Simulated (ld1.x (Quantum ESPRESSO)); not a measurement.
**Building the RRKJ potential for lanthanum (La) (PBE, scalar-relativistic).**

ld1.x (Quantum ESPRESSO) 7.5 input, shortened:

```
&input
   title='La', zed=57., rel=1, dft='PBE', iswitch=3,
   config='[Xe] 4f0 5d1 6s2 6p0'
 /
 &inputp
   pseudotype=2, tm=.false., rho0=0.02, lloc=-1, rcloc=3.20,
   nlcc=.false.
 /
4
6S  1  0   2.00   0.00  3.50  3.50  0.0
5P  2  1   6.00   0.00  2.60  2.60  0.0
5D  3  2   1.00   0.00  2.95  2.95  0.0
4F  4  3   0.00   0.00  1.40  1.40  0.0
 &test
   configts(1)='4f0 5p6 5d1 6s2 6p0'
 /
```

All-electron outer shells of the reference configuration (PBE, scalar-relativistic, ld1.x):

```tsv
shell	level (eV)	outermost node (bohr)	outermost maximum (bohr)
4d	-103.85	0.32	0.68
5s	-38.92	0.77	1.41
5p	-22.40	0.83	1.58
4f	-4.35	–	0.75
6s	-3.68	1.86	3.84
5d	-3.09	0.95	2.21
6p	-1.35	2.21	4.93
```

Question: Is a potential produced?

Answer: No. ld1.x (Quantum ESPRESSO) 7.5 stopped with "compute_chi: n is too large": the Bessel-function wave could not be built (negative determinant in compute_phi), and the routine for χ then failed on it.

Run time: the run behind this lasted 0.14 s of wall time on one thread (processor not recorded).
